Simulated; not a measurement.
`F/C(Br)=C\[SiH3]` + `CS[SiH2]O` → `CS[SiH2]O[SiH3]` + `C=C(F)Br`  (ligand exchange at the Si–C bond)

Calculated with an electronic-structure code (gas phase, PBE0-D4/def2-TZVP geometries, no zero-point term in ΔE). CCSD(T)/CBS is the MP2 limit (def2-TZVPP, def2-QZVPP) plus CCSD(T) − MP2 in def2-TZVPP, frozen cores. Functionals use def2-TZVPP. For Br outer-core shells are correlated without core-valence functions, which leaves a few kJ/mol of doubt a bond. Scalar relativity is left out up to krypton. Each species was taken in one conformer, which may not be the lowest.

`F/C(Br)=C\[SiH3]`:

Z-matrix (Å, degrees):
```
Si
C 1 1.865
H 1 1.485 2 110.8
H 1 1.484 2 107.7 3 -119.5
H 1 1.485 2 110.8 3 120.9
C 2 1.321 1 122.4 3 -62.2
H 2 1.083 1 120.8 3 117.8
Br 6 1.875 2 126.3 1 -180.0
F 6 1.326 2 122.5 1 0.0
```

`CS[SiH2]O`:

Cartesian coordinates in Å:
```
C -1.226 1.155 -0.291
S -1.231 -0.662 -0.250
Si 0.696 -1.006 0.562
O 1.922 -0.487 -0.407
H -0.416 1.531 -0.914
H -1.141 1.564 0.715
H -2.178 1.465 -0.721
H 0.735 -2.474 0.788
H 0.887 -0.242 1.815
H 1.951 -0.845 -1.296
```

`CS[SiH2]O[SiH3]`:

Cartesian coordinates in Å:
```
C -0.893 2.000 0.060
S -1.765 0.513 -0.518
Si -0.929 -0.925 0.793
O 0.663 -1.183 0.513
Si 1.718 -1.180 -0.744
H -1.329 2.847 -0.470
H -1.035 2.143 1.131
H 0.170 1.947 -0.173
H -1.706 -2.165 0.557
H -1.035 -0.462 2.197
H 1.886 0.202 -1.267
H 1.237 -2.060 -1.840
H 3.020 -1.677 -0.237
```

`C=C(F)Br`:

Cartesian coordinates in Å:
```
C 0.600 0.450 -0.218
C -0.338 -0.394 0.161
F -0.085 -1.656 0.470
Br -2.157 0.019 0.331
H 1.625 0.110 -0.284
H 0.355 1.471 -0.461
```

```json
{"level": "ωB97X-V", "ΔE (kJ/mol)": "-95.8"}
{"level": "r2SCAN", "ΔE (kJ/mol)": "-90.7"}
{"level": "SCS-MP2/def2-QZVPP", "ΔE (kJ/mol)": "-100.8"}
{"level": "CCSD/CBS(def2)", "ΔE (kJ/mol)": "-100.5"}
```

(1) What does CCSD(T)/CBS give? (Estimate.)

Largest T1 diagnostic among the species: 0.011.

Results:

(1) Computed: -97.1 kJ/mol. The listed levels differ from it by 1.3, 6.4, -3.7, -3.4 kJ/mol.

From PBE to PBE0 (25 % exact exchange), in def2-TZVPP and without D4, ΔE moves by −6.9 kJ/mol. The D4 term adds −4.0 kJ/mol with B3LYP and −2.5 kJ/mol with PBE0; it sums over pairs of atoms, weighted by their polarisabilities, and B3LYP, whose exchange is more repulsive, gets the larger term.

B3LYP here is the variant with VWN-RPA as its local correlation; programs differ in this.

CCSD(T)/CBS has its own doubt, a few kJ/mol and more with outer-core shells, so smaller differences from it don't rank the levels.

Wall-clock times of runs on species here (6 to 13 atoms): PBE0-D4/def2-TZVPP single point (4 runs), 2.3 to 4.9 s each on 2 to 4 threads; wB97X-V/def2-TZVPP single point (4 runs), 5.5 to 12 s each on 2 to 4 threads; CCSD(T)/def2-QZVPP single point, 14 s on one NVIDIA H100 GPU, with 2 threads; PBE0-D4/def2-TZVP relaxation (4 runs), 22 s to 3.6 min each on 2 to 4 threads; CCSD(T)/def2-TZVPP single point (4 runs), 7 s to 5.3 min each on 2 to 4 threads, plus one NVIDIA H100 GPU for one of the runs; PBE0-D4/def2-TZVP vibrational analysis (2 runs), 2.6 to 3 min each on 2 to 4 threads. They ran on Arm Neoverse V1 or Intel Xeon Platinum 8488C (where recorded). Some hosts and some GPUs were shared, and the program was a development build.
